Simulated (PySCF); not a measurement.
Predicted microwave data (PBE0/pcSseg-1 in PySCF (dipole) on a GFN2-xTB geometry, gas phase) for one isomer of C4H7F3N2Si:

- Rotational constants: A = 2475, B = 613.9, C = 544.8 MHz
- Dipole components: |μa| = 3.41 D, |μb| = 2.51 D, |μc| = 0.01 D
- Inertial defect: -99.69 u·Å²
- κ: -0.93

**Question.** Which candidate fits, each taken in the one conformer that was computed?
A. `FC(F)(F)C1=NN([SiH3])CC1`
B. `[CH:1]#[C:2][CH2:3][NH:4][Si@H:5]([NH2:6])[C:7]([F:8])([F:9])[F:10]` with C2–C3–N4–Si5 14°, C3–N4–Si5–N6 -72°, N4–Si5–N6–H 61° and -154°
C. `[N:1]#[C:2][SiH2:3][CH2:4][NH:5][CH2:6][C:7]([F:8])([F:9])[F:10]` with C2–Si3–C4–N5 178°, Si3–C4–N5–C6 -168°, C4–N5–C6–C7 -67°

**Answer.** A. It is FC(F)(F)C1=NN([SiH3])CC1, a near-prolate asymmetric top. The candidates at the same level (rigid rotor, commonest isotopes):

```tsv
SMILES	A (MHz)	B (MHz)	C (MHz)	μa (D)	μb (D)	μc (D)	Δ (u·Å²)	point group	rotor
N#C[SiH2]CNCC(F)(F)F	2706	418.8	394.1	2.07	3.28	0.30	-110.90	C1	near-prolate asymmetric top
FC(F)(F)C1=NN([SiH3])CC1	2475	613.9	544.8	3.41	2.51	0.01	-99.69	near Cs	near-prolate asymmetric top
C#CCN[Si@H](N)C(F)(F)F	2308	647.0	577.6	3.60	0.26	0.14	-125.07	C1	near-prolate asymmetric top
```

`C#CCN[Si@H](N)C(F)(F)F` has A 7 % too low; `N#C[SiH2]CNCC(F)(F)F` has B 32 % too low. No structure here is proved a minimum.

Timing: 3 timed runs behind this (PBE0/pcSseg-1 NMR shielding; inputs of 17 atoms) took 42 to 73 s of wall time each, on one thread of Arm Neoverse N1 or Arm Neoverse V1 (where recorded). Some hosts were shared, so the times are rough.
